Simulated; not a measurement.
# Nudged elastic band run: ClF5H3MoN

input.yaml

```yaml
crystal:
  periodic: [false, false, false]
  atoms:
    - { symbol: Mo, position_ang: [-0.414529, -0.450881, -0.135126] }
    - { symbol: Cl, position_ang: [-0.578438, -0.524389, 2.109459] }
    - { symbol: F, position_ang: [1.380629, -0.42625, -0.043468] }
    - { symbol: F, position_ang: [-0.439035, 1.346457, -0.121753] }
    - { symbol: F, position_ang: [-2.198868, -0.472362, -0.316005] }
    - { symbol: F, position_ang: [-0.383302, -2.2411, -0.240948] }
    - { symbol: F, position_ang: [-0.273522, -0.383662, -1.931217] }
    - { symbol: "N", position_ang: [2.480111, 2.609126, 1.57794] }
    - { symbol: H, position_ang: [2.923988, 1.813649, 1.15259] }
    - { symbol: H, position_ang: [1.832726, 2.989757, 0.90939] }
    - { symbol: H, position_ang: [1.945838, 2.277254, 2.362338] }
basis:
  gaussian: { orbitals: def2-SVP }
hamiltonian:
  xc: hf
neb:
  order_check: false
  images: 7
  f_tol: 0.05
  max_iterations: 60
  final_atoms:
    - { symbol: Mo, position_ang: [0.34198371, 0.06052149, -0.37632267] }
    - { symbol: Cl, position_ang: [0.26479787, 1.95057498, 3.52451243] }
    - { symbol: F, position_ang: [1.84411781, -0.95501154, -0.28711075] }
    - { symbol: F, position_ang: [-0.86277935, 1.40509697, -0.31796046] }
    - { symbol: F, position_ang: [-0.32360667, -0.43029998, 1.27286022] }
    - { symbol: F, position_ang: [-0.53392877, -1.44993276, -0.93430239] }
    - { symbol: F, position_ang: [0.52247046, 0.43197609, -2.14662787] }
    - { symbol: "N", position_ang: [1.5471508, 1.31213638, 0.3105967] }
    - { symbol: H, position_ang: [2.50637967, 1.1153979, 0.54808374] }
    - { symbol: H, position_ang: [1.24568889, 2.23093073, 0.60330974] }
    - { symbol: H, position_ang: [-0.27667641, 0.86620873, 3.1261613] }
  initial_path:
    images:
      - { positions_ang: [[-0.414529, -0.450881, -0.135126], [-0.578438, -0.524389, 2.109459], [1.380629, -0.42625, -0.043468], [-0.439035, 1.346457, -0.121753], [-2.198868, -0.472362, -0.316005], [-0.383302, -2.2411, -0.240948], [-0.273522, -0.383662, -1.931217], [2.480111, 2.609126, 1.57794], [2.923988, 1.813649, 1.15259], [1.832726, 2.989757, 0.90939], [1.945838, 2.277254, 2.362338]] }
      - { positions_ang: [[-0.30925339, -0.34013945, -0.10082338], [-0.43549246, -0.38984756, 2.24758503], [1.47959887, -0.31856152, -0.02990445], [-0.33071969, 1.45033844, -0.09441741], [-2.0899914, -0.35935489, -0.23865807], [-0.28274634, -2.1252781, -0.17656611], [-0.20129741, -0.29333367, -1.89037145], [2.23594003, 2.35262273, 1.36390184], [2.77841612, 1.68454017, 1.19049611], [1.71329532, 2.89288869, 0.79982417], [1.71784834, 1.98372417, 2.25213373]] }
      - { positions_ang: [[-0.20397778, -0.22939791, -0.06652077], [-0.29254691, -0.25530611, 2.38571106], [1.57856874, -0.21087305, -0.0163409], [-0.22240438, 1.55421988, -0.06708183], [-1.9811148, -0.24634777, -0.16131114], [-0.18219068, -2.0094562, -0.11218421], [-0.12907281, -0.20300535, -1.8495259], [1.99176907, 2.09611945, 1.14986368], [2.63284424, 1.55543134, 1.22840221], [1.59386463, 2.79602038, 0.69025834], [1.48985868, 1.69019433, 2.14192946]] }
      - { positions_ang: [[-0.09870217, -0.11865636, -0.03221815], [-0.14960137, -0.12076467, 2.52383709], [1.67753861, -0.10318457, -0.00277735], [-0.11408906, 1.65810132, -0.03974624], [-1.8722382, -0.13334066, -0.08396421], [-0.08163502, -1.8936343, -0.04780232], [-0.05684822, -0.11267702, -1.80868035], [1.7475981, 1.83961618, 0.93582551], [2.48727236, 1.42632252, 1.26630832], [1.47443395, 2.69915207, 0.58069251], [1.26186902, 1.3966645, 2.03172519]] }
      - { positions_ang: [[0.00657344, -0.00791482, 0.00208446], [-0.00665583, 0.01377677, 2.66196312], [1.77650848, 0.0045039, 0.0107862], [-0.00577375, 1.76198276, -0.01241065], [-1.7633616, -0.02033354, -0.00661728], [0.01892064, -1.7778124, 0.01657957], [0.01537638, -0.0223487, -1.7678348], [1.50342713, 1.58311291, 0.72178735], [2.34170048, 1.29721369, 1.30421443], [1.35500326, 2.60228376, 0.47112668], [1.03387936, 1.10313467, 1.92152092]] }
      - { positions_ang: [[0.09042601, 0.00919426, -0.09251732], [0.06120759, 0.49797632, 2.87760045], [1.79341081, -0.23537496, -0.06368804], [-0.22002515, 1.67276131, -0.0887981], [-1.40342287, -0.12282515, 0.3132521], [-0.11929171, -1.69584249, -0.22114092], [0.1421499, 0.0912325, -1.86253306], [1.51435805, 1.51536878, 0.61898969], [2.38287028, 1.25175974, 1.11518176], [1.32767467, 2.5094455, 0.50417244], [0.70624042, 1.04390318, 2.22268102]] }
      - { positions_ang: [[0.17427857, 0.02630334, -0.18711911], [0.12907102, 0.98217587, 3.09323777], [1.81031315, -0.47525382, -0.13816228], [-0.43427655, 1.58353986, -0.16518555], [-1.04348414, -0.22531676, 0.63312147], [-0.25750406, -1.61387258, -0.45886141], [0.26892342, 0.2048137, -1.95723133], [1.52528897, 1.44762465, 0.51619203], [2.42404008, 1.2063058, 0.92614909], [1.30034607, 2.41660725, 0.53721821], [0.37860148, 0.9846717, 2.52384111]] }
      - { positions_ang: [[0.25813114, 0.04341241, -0.28172089], [0.19693444, 1.46637543, 3.3088751], [1.82721548, -0.71513268, -0.21263651], [-0.64852795, 1.49431842, -0.24157301], [-0.6835454, -0.32780837, 0.95299085], [-0.39571642, -1.53190267, -0.6965819], [0.39569694, 0.31839489, -2.0519296], [1.53621988, 1.37988052, 0.41339437], [2.46520987, 1.16085185, 0.73711641], [1.27301748, 2.32376899, 0.57026397], [0.05096254, 0.92544021, 2.82500121]] }
      - { positions_ang: [[0.34198371, 0.06052149, -0.37632267], [0.26479787, 1.95057498, 3.52451243], [1.84411781, -0.95501154, -0.28711075], [-0.86277935, 1.40509697, -0.31796046], [-0.32360667, -0.43029998, 1.27286022], [-0.53392877, -1.44993276, -0.93430239], [0.52247046, 0.43197609, -2.14662787], [1.5471508, 1.31213638, 0.3105967], [2.50637967, 1.1153979, 0.54808374], [1.24568889, 2.23093073, 0.60330974], [-0.27667641, 0.86620873, 3.1261613]] }
```

Command:

```bash
$ dft run input.yaml --threads 4 --pin off --max-ram 5120MiB --backend cpu --events-out ev --progress --plain --runs-dir out
```

Output, in part (warnings, iteration lines):

```
NEB end point (image 0): max|allowed force component| = 1.446e-2 eV/Å (the criterion of neb.relax_end_points is 1.000e-2)
NEB end point (image 8): max|allowed force component| = 2.600e-2 eV/Å (the criterion of neb.relax_end_points is 1.000e-2)
NEB iter   1: max|band force component| = 1.855e2 eV/Å  barrier→ = 39.8351 eV  barrier← = 40.3605 eV  Δτ_max = 0.2000 Å  (673 SCF iters)
NEB iter   2: max|band force component| = 5.606e1 eV/Å  barrier→ = 9.9748 eV  barrier← = 10.5002 eV  Δτ_max = 0.2000 Å  (380 SCF iters)
NEB iter   3: max|band force component| = 3.451e1 eV/Å  barrier→ = 5.1347 eV  barrier← = 5.6601 eV  Δτ_max = 0.2000 Å  (348 SCF iters)
NEB iter   4: max|band force component| = 1.577e1 eV/Å  barrier→ = 1.6100 eV  barrier← = 2.1354 eV  Δτ_max = 0.2000 Å  (339 SCF iters)
NEB iter   5: max|band force component| = 6.925e0 eV/Å  barrier→ = 1.5004 eV  barrier← = 2.0258 eV  Δτ_max = 0.2000 Å  (343 SCF iters)
NEB iter   6: max|band force component| = 3.164e0 eV/Å  barrier→ = 1.5797 eV  barrier← = 2.1051 eV  Δτ_max = 0.2000 Å  (340 SCF iters)
NEB iter   7: max|band force component| = 8.388e-1 eV/Å  barrier→ = 1.4788 eV  barrier← = 2.0042 eV  Δτ_max = 0.1988 Å  (337 SCF iters)
NEB iter   8: max|band force component| = 1.609e0 eV/Å  barrier→ = 1.3833 eV  barrier← = 1.9087 eV  Δτ_max = 0.1006 Å  (352 SCF iters)
NEB iter   9: max|band force component| = 8.163e-1 eV/Å  barrier→ = 1.2852 eV  barrier← = 1.8106 eV  Δτ_max = 0.2000 Å  (331 SCF iters)
NEB iter  10: max|band force component| = 8.452e-1 eV/Å  barrier→ = 1.1290 eV  barrier← = 1.6544 eV  Δτ_max = 0.1033 Å  (348 SCF iters)
NEB iter  11: max|band force component| = 6.881e-1 eV/Å  barrier→ = 0.9830 eV  barrier← = 1.5084 eV  Δτ_max = 0.1015 Å  (332 SCF iters)
NEB iter  12: max|band force component| = 6.531e-1 eV/Å  barrier→ = 0.8157 eV  barrier← = 1.3411 eV  Δτ_max = 0.1026 Å  (335 SCF iters)
NEB iter  13: max|band force component| = 8.787e-1 eV/Å  barrier→ = 0.6658 eV  barrier← = 1.1912 eV  Δτ_max = 0.1017 Å  (331 SCF iters)
NEB iter  14: max|band force component| = 1.029e0 eV/Å  barrier→ = 0.6232 eV  barrier← = 1.1487 eV  Δτ_max = 0.2000 Å  (333 SCF iters)
NEB iter  15: max|band force component| = 8.688e-1 eV/Å  barrier→ = 0.5337 eV  barrier← = 1.0592 eV  Δτ_max = 0.2000 Å  (340 SCF iters)
NEB iter  16: max|band force component| = 5.399e-1 eV/Å  barrier→ = 0.4162 eV  barrier← = 0.9416 eV  Δτ_max = 0.2000 Å  (328 SCF iters)
NEB iter  17: max|band force component| = 5.705e-1 eV/Å  barrier→ = 0.3859 eV  barrier← = 0.9113 eV  Δτ_max = 0.0999 Å  (328 SCF iters)
NEB iter  18: max|band force component| = 2.741e-1 eV/Å  barrier→ = 0.3670 eV  barrier← = 0.8924 eV  CI = image 2  Δτ_max = 0.1994 Å  (337 SCF iters)
NEB iter  19: max|band force component| = 2.878e-1 eV/Å  barrier→ = 0.3633 eV  barrier← = 0.8888 eV  CI = image 2  Δτ_max = 0.1015 Å  (334 SCF iters)
NEB iter  20: max|band force component| = 2.856e-1 eV/Å  barrier→ = 0.3692 eV  barrier← = 0.8946 eV  CI = image 2  Δτ_max = 0.1003 Å  (336 SCF iters)
NEB iter  21: max|band force component| = 1.770e-1 eV/Å  barrier→ = 0.3697 eV  barrier← = 0.8952 eV  CI = image 2  Δτ_max = 0.1007 Å  (335 SCF iters)
NEB iter  22: max|band force component| = 2.258e-1 eV/Å  barrier→ = 0.3701 eV  barrier← = 0.8955 eV  CI = image 2  Δτ_max = 0.0503 Å  (333 SCF iters)
NEB iter  23: max|band force component| = 1.989e-1 eV/Å  barrier→ = 0.3698 eV  barrier← = 0.8952 eV  CI = image 2  Δτ_max = 0.0504 Å  (341 SCF iters)
NEB iter  24: max|band force component| = 1.595e-1 eV/Å  barrier→ = 0.3699 eV  barrier← = 0.8953 eV  CI = image 2  Δτ_max = 0.0504 Å  (334 SCF iters)
NEB iter  25: max|band force component| = 1.862e-1 eV/Å  barrier→ = 0.3707 eV  barrier← = 0.8961 eV  CI = image 2  Δτ_max = 0.0504 Å  (333 SCF iters)
NEB iter  26: max|band force component| = 1.817e-1 eV/Å  barrier→ = 0.3722 eV  barrier← = 0.8976 eV  CI = image 2  Δτ_max = 0.0503 Å  (334 SCF iters)
NEB iter  27: max|band force component| = 1.837e-1 eV/Å  barrier→ = 0.3733 eV  barrier← = 0.8987 eV  CI = image 2  Δτ_max = 0.0503 Å  (335 SCF iters)
NEB iter  28: max|band force component| = 1.669e-1 eV/Å  barrier→ = 0.3737 eV  barrier← = 0.8992 eV  CI = image 2  Δτ_max = 0.0504 Å  (337 SCF iters)
NEB iter  29: max|band force component| = 1.402e-1 eV/Å  barrier→ = 0.3734 eV  barrier← = 0.8988 eV  CI = image 2  Δτ_max = 0.0503 Å  (337 SCF iters)
NEB iter  30: max|band force component| = 1.211e-1 eV/Å  barrier→ = 0.3731 eV  barrier← = 0.8985 eV  CI = image 2  Δτ_max = 0.0505 Å  (336 SCF iters)
NEB iter  31: max|band force component| = 1.103e-1 eV/Å  barrier→ = 0.3730 eV  barrier← = 0.8984 eV  CI = image 2  Δτ_max = 0.0506 Å  (339 SCF iters)
NEB iter  32: max|band force component| = 1.273e-1 eV/Å  barrier→ = 0.3729 eV  barrier← = 0.8983 eV  CI = image 2  Δτ_max = 0.0251 Å  (339 SCF iters)
NEB iter  33: max|band force component| = 1.894e-1 eV/Å  barrier→ = 0.3729 eV  barrier← = 0.8983 eV  CI = image 2  Δτ_max = 0.0251 Å  (341 SCF iters)
NEB iter  34: max|band force component| = 2.599e-1 eV/Å  barrier→ = 0.3729 eV  barrier← = 0.8983 eV  CI = image 2  Δτ_max = 0.0504 Å  (341 SCF iters)
NEB iter  35: max|band force component| = 3.277e-1 eV/Å  barrier→ = 0.3729 eV  barrier← = 0.8983 eV  CI = image 2  Δτ_max = 0.1013 Å  (339 SCF iters)
NEB iter  36: max|band force component| = 1.712e0 eV/Å  barrier→ = 0.7254 eV  barrier← = 1.2509 eV  CI = image 4  Δτ_max = 0.1014 Å  (335 SCF iters)
NEB iter  37: max|band force component| = 1.448e0 eV/Å  barrier→ = 0.8041 eV  barrier← = 1.3295 eV  CI = image 4  Δτ_max = 0.1996 Å  (336 SCF iters)
NEB iter  38: max|band force component| = 1.261e0 eV/Å  barrier→ = 1.1503 eV  barrier← = 1.6757 eV  CI = image 4  Δτ_max = 0.2000 Å  (342 SCF iters)
NEB iter  39: max|band force component| = 5.658e-1 eV/Å  barrier→ = 1.4069 eV  barrier← = 1.9323 eV  CI = image 4  Δτ_max = 0.2000 Å  (346 SCF iters)
NEB iter  40: max|band force component| = 8.776e-1 eV/Å  barrier→ = 1.3111 eV  barrier← = 1.8365 eV  CI = image 4  Δτ_max = 0.1004 Å  (348 SCF iters)
NEB iter  41: max|band force component| = 5.834e-1 eV/Å  barrier→ = 1.3217 eV  barrier← = 1.8471 eV  CI = image 4  Δτ_max = 0.2000 Å  (335 SCF iters)
NEB iter  42: max|band force component| = 3.612e-1 eV/Å  barrier→ = 1.2880 eV  barrier← = 1.8134 eV  CI = image 4  Δτ_max = 0.2000 Å  (341 SCF iters)
NEB iter  43: max|band force component| = 5.330e-1 eV/Å  barrier→ = 1.2621 eV  barrier← = 1.7875 eV  CI = image 4  Δτ_max = 0.1008 Å  (338 SCF iters)
NEB iter  44: max|band force component| = 6.931e-1 eV/Å  barrier→ = 1.2240 eV  barrier← = 1.7494 eV  CI = image 4  Δτ_max = 0.1010 Å  (333 SCF iters)
NEB iter  45: max|band force component| = 7.542e-1 eV/Å  barrier→ = 1.1783 eV  barrier← = 1.7037 eV  CI = image 4  Δτ_max = 0.2000 Å  (335 SCF iters)
NEB iter  46: max|band force component| = 9.140e-1 eV/Å  barrier→ = 1.2142 eV  barrier← = 1.7396 eV  CI = image 4  Δτ_max = 0.2000 Å  (348 SCF iters)
NEB iter  47: max|band force component| = 7.668e-1 eV/Å  barrier→ = 1.1769 eV  barrier← = 1.7023 eV  CI = image 4  Δτ_max = 0.1996 Å  (340 SCF iters)
NEB iter  48: max|band force component| = 5.885e-1 eV/Å  barrier→ = 1.1589 eV  barrier← = 1.6843 eV  CI = image 4  Δτ_max = 0.2000 Å  (340 SCF iters)
NEB iter  49: max|band force component| = 5.966e-1 eV/Å  barrier→ = 1.0972 eV  barrier← = 1.6226 eV  CI = image 4  Δτ_max = 0.1016 Å  (340 SCF iters)
NEB iter  50: max|band force component| = 3.804e-1 eV/Å  barrier→ = 1.0879 eV  barrier← = 1.6133 eV  CI = image 4  Δτ_max = 0.2000 Å  (336 SCF iters)
NEB iter  51: max|band force component| = 6.358e-1 eV/Å  barrier→ = 1.0582 eV  barrier← = 1.5837 eV  CI = image 4  Δτ_max = 0.1037 Å  (332 SCF iters)
NEB iter  52: max|band force component| = 5.121e-1 eV/Å  barrier→ = 1.0245 eV  barrier← = 1.5500 eV  CI = image 4  Δτ_max = 0.1006 Å  (334 SCF iters)
NEB iter  53: max|band force component| = 4.907e-1 eV/Å  barrier→ = 1.0441 eV  barrier← = 1.5695 eV  CI = image 4  Δτ_max = 0.1011 Å  (338 SCF iters)
NEB iter  54: max|band force component| = 3.525e-1 eV/Å  barrier→ = 1.0356 eV  barrier← = 1.5610 eV  CI = image 4  Δτ_max = 0.1003 Å  (338 SCF iters)
NEB iter  55: max|band force component| = 4.967e-1 eV/Å  barrier→ = 1.0379 eV  barrier← = 1.5633 eV  CI = image 4  Δτ_max = 0.2000 Å  (336 SCF iters)
NEB iter  56: max|band force component| = 6.672e-1 eV/Å  barrier→ = 1.0655 eV  barrier← = 1.5909 eV  CI = image 4  Δτ_max = 0.2000 Å  (334 SCF iters)
NEB iter  57: max|band force component| = 9.138e-1 eV/Å  barrier→ = 1.1153 eV  barrier← = 1.6407 eV  CI = image 4  Δτ_max = 0.2000 Å  (336 SCF iters)
NEB iter  58: max|band force component| = 1.305e0 eV/Å  barrier→ = 1.0345 eV  barrier← = 1.5599 eV  CI = image 4  Δτ_max = 0.2000 Å  (333 SCF iters)
NEB iter  59: max|band force component| = 2.011e0 eV/Å  barrier→ = 1.0727 eV  barrier← = 1.5981 eV  CI = image 4  Δτ_max = 0.1999 Å  (340 SCF iters)
NEB iter  60: max|band force component| = 2.478e0 eV/Å  barrier→ = 1.1096 eV  barrier← = 1.6350 eV  CI = image 4  Δτ_max = 0.1999 Å  (344 SCF iters)
Error: NEB band did not converge after 60 iterations: max|band force component| = 2.48e0 eV/Å (threshold 5.0e-2); raise `neb.max_iterations` in a new run, which can start from the last band evaluated (`neb.initial_path`, with `crystal.atoms` and `neb.final_atoms` set to its first and last images), …
```

The run ended unconverged. The band didn't meet its force threshold, so its energies are provisional: the largest band force was still 2.48 eV/Å, and over the last iterations the top moved between 1.03 and 1.11 eV. Neighbouring images lie up to 4.4 Å apart, so the band is torn or far too coarse. The orbitals stay closed-shell, which can raise the energy where a bond breaks towards radicals; this wasn't checked here.

Final band (atoms are numbered from 1 in the order of the input):

```json
{"image": "0", "path coordinate (Å)": "0.00", "energy (kcal/mol)": "0.0", "Mo1–Cl2 (Å)": "2.25", "N8–H11 (Å)": "1.01", "Mo1–N8 (Å)": "4.55"}
{"image": "1", "path coordinate (Å)": "4.40", "energy (kcal/mol)": "0.1", "Mo1–Cl2 (Å)": "2.25", "N8–H11 (Å)": "1.01", "Mo1–N8 (Å)": "4.68"}
{"image": "2", "path coordinate (Å)": "8.79", "energy (kcal/mol)": "0.9", "Mo1–Cl2 (Å)": "2.25", "N8–H11 (Å)": "1.00", "Mo1–N8 (Å)": "4.33"}
{"image": "3", "path coordinate (Å)": "13.19", "energy (kcal/mol)": "0.9", "Mo1–Cl2 (Å)": "2.37", "N8–H11 (Å)": "1.02", "Mo1–N8 (Å)": "2.28"}
{"image": "4", "path coordinate (Å)": "17.58", "energy (kcal/mol)": "25.6", "Mo1–Cl2 (Å)": "3.68", "N8–H11 (Å)": "1.42", "Mo1–N8 (Å)": "1.99"}
{"image": "5", "path coordinate (Å)": "21.13", "energy (kcal/mol)": "-10.9", "Mo1–Cl2 (Å)": "4.91", "N8–H11 (Å)": "4.40", "Mo1–N8 (Å)": "1.87"}
{"image": "6", "path coordinate (Å)": "24.67", "energy (kcal/mol)": "-6.8", "Mo1–Cl2 (Å)": "4.67", "N8–H11 (Å)": "5.31", "Mo1–N8 (Å)": "1.87"}
{"image": "7", "path coordinate (Å)": "28.21", "energy (kcal/mol)": "-10.4", "Mo1–Cl2 (Å)": "4.49", "N8–H11 (Å)": "4.21", "Mo1–N8 (Å)": "1.87"}
{"image": "8", "path coordinate (Å)": "31.75", "energy (kcal/mol)": "-12.1", "Mo1–Cl2 (Å)": "4.34", "N8–H11 (Å)": "3.38", "Mo1–N8 (Å)": "1.87"}
```

The run took 13 min on 4 threads of Arm Neoverse V2 (shared host), peak memory 0.48 GiB.
